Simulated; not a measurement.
Reactions of `C[AsH]C`.

Program: an electronic-structure code. Geometries: PBE0-D4/def2-TZVP. ΔE: electronic, gas phase. CCSD(T)/CBS is the MP2 limit (def2-TZVPP, def2-QZVPP) plus CCSD(T) − MP2 in def2-TZVPP, frozen cores. Functionals use def2-TZVPP. For As outer-core shells are correlated without core-valence functions, which leaves a few kJ/mol of doubt a bond. Scalar relativity is left out up to krypton. Each species was taken in one conformer, which may not be the lowest.

```tsv
reaction	CCSD/CBS(def2) (eV)	ωB97X-V (eV)	PBE-D4 (eV)	CCSD(T)/CBS(def2) (eV)
`C[AsH]C` + `CCN[SiH3]` → `C[AsH]N[SiH3]` + `CCC`	-0.41	-0.39	-0.37	-0.41
`C[AsH]C` + `CBNC[SiH3]` → `C[AsH]C[SiH3]` + `CBNC`	-0.17	-0.14	-0.13	-0.17
`C[AsH]C` + `F/C=C/[SiH3]` → `C[As](C)[SiH3]` + `C=CF`	-0.20	-0.18	-0.26	-0.21
`C[AsH]C` + `B[SiH2]CN` → `B[SiH2][AsH]C` + `CCN`	-0.42	-0.40	-0.52	-0.44
`C[AsH]C` + `F[SiH](F)[AlH2]` → `C[AsH][AlH2]` + `C[SiH](F)F`	-1.15	-1.09	-1.07	-1.15
`C[AsH]C` + `[OH][Al]([F])[CH2][SiH3]` → `C[AsH]C[SiH3]` + `[CH3][Al]([OH])[F]`	0.08	0.09	0.07	0.07
```

Largest T1 diagnostic: 0.012, for `F/C=C/[SiH3]`.

Wall-clock times of runs on species here (6 to 15 atoms): PBE-D4/def2-TZVPP single point (18 runs), 1.1 to 9.5 s each; PBE0-D4/def2-TZVP vibrational analysis (15 runs), 30 s to 5 min each. They ran on 2 to 4 threads of various AMD EPYC, Arm Neoverse and Intel Xeon processors (where recorded). Some hosts were shared, and the program was a development build.
